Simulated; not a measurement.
Consider the formal exchange of groups at the Si–O bond: `F[SiH2]O[SiH](Cl)Cl` + `C=COC` → `CO[SiH](Cl)Cl` + `C=CO[SiH2]F`.

Gas-phase electronic energies from the program, PBE0-D4/def2-TZVP geometries. CBS: MP2 limit from def2 TZ/QZ plus the TZ coupled-cluster correction, frozen cores. DFT in def2-TZVPP. B3LYP here is the variant with VWN-RPA as its local correlation; programs differ in this. Each species was taken in one conformer, which may not be the lowest.

`F[SiH2]O[SiH](Cl)Cl`:

Z-matrix (Å, degrees):
```
Si
O 1 1.627
F 1 1.588 2 107.1
H 1 1.476 2 109.9 3 117.2
H 1 1.476 2 109.8 3 -117.1
Si 2 1.609 1 155.0 3 -178.2
Cl 6 2.036 2 109.7 1 -60.0
Cl 6 2.036 2 109.7 1 59.3
H 6 1.467 2 109.9 1 179.6
```

`C=COC`:

```xyz
10

C    -0.736   -0.722   -1.013
C     0.270   -1.037   -0.203
O     0.873   -0.257    0.710
C     0.385    1.058    0.830
H    -1.209    0.250   -1.030
H    -1.107   -1.474   -1.695
H     0.723   -2.023   -0.211
H     0.979    1.541    1.603
H     0.494    1.605   -0.113
H    -0.671    1.060    1.122
```

`CO[SiH](Cl)Cl`:

```xyz
9

C    -0.039   -0.255   -1.380
O    -0.486    0.570   -0.320
Si   -0.110    0.420    1.241
Cl   -0.692   -1.404    1.957
Cl    1.909    0.571    1.521
H    -0.342   -1.293   -1.220
H    -0.493    0.111   -2.299
H     1.050   -0.209   -1.476
H    -0.797    1.488    1.976
```

`C=CO[SiH2]F`:

```xyz
10

C    -0.585    1.487    1.367
C     0.075    0.753    0.488
O    -0.304   -0.512    0.162
Si    0.287   -1.424   -1.059
F    -0.397   -1.016   -2.438
H    -1.473    1.113    1.861
H    -0.235    2.482    1.602
H     0.970    1.117   -0.015
H    -0.077   -2.818   -0.755
H     1.740   -1.181   -1.213
```

```
             level  ΔE (kJ/mol)
         r2SCAN-D4         37.1
          B3LYP-D4         34.2
           ωB97X-V         33.8
           ωB97M-V         33.9
            r2SCAN         36.8
     HF/def2-TZVPP         36.6
   CCSD/def2-TZVPP         35.5
CCSD(T)/def2-TZVPP         35.5
```

**Question.** What does CCSD(T)/CBS give? (Best estimate.)

**Answer.** Computed: +35.8 kJ/mol. The listed levels differ from it by 1.3, -1.6, -2.0, -1.9, 1.0, 0.8, -0.3, -0.3 kJ/mol.

Largest T1 diagnostic among the species: 0.012.

CCSD(T)/CBS has its own doubt, a few kJ/mol and more with outer-core shells, so smaller differences from it don't rank the levels.

Wall-clock times of runs on species here (9 to 10 atoms): PBE0-D4/def2-TZVPP single point (4 runs), 2.2 to 3.3 s each; B3LYP-D4/def2-TZVPP single point (4 runs), 3.3 to 7 s each; wB97X-V/def2-TZVPP single point (4 runs), 5.5 to 9.5 s each; B97M-V/def2-TZVPP single point (2 runs), 10 to 12 s each; PBE0-D4/def2-TZVP relaxation (4 runs), 22 to 27 s each; PBE0-D4/def2-TZVP vibrational analysis (2 runs), 2.3 min each. They ran on 2 to 4 threads of Arm Neoverse V1 or Intel Xeon 6975P-C (where recorded). Some hosts were shared, and the program was a development build.
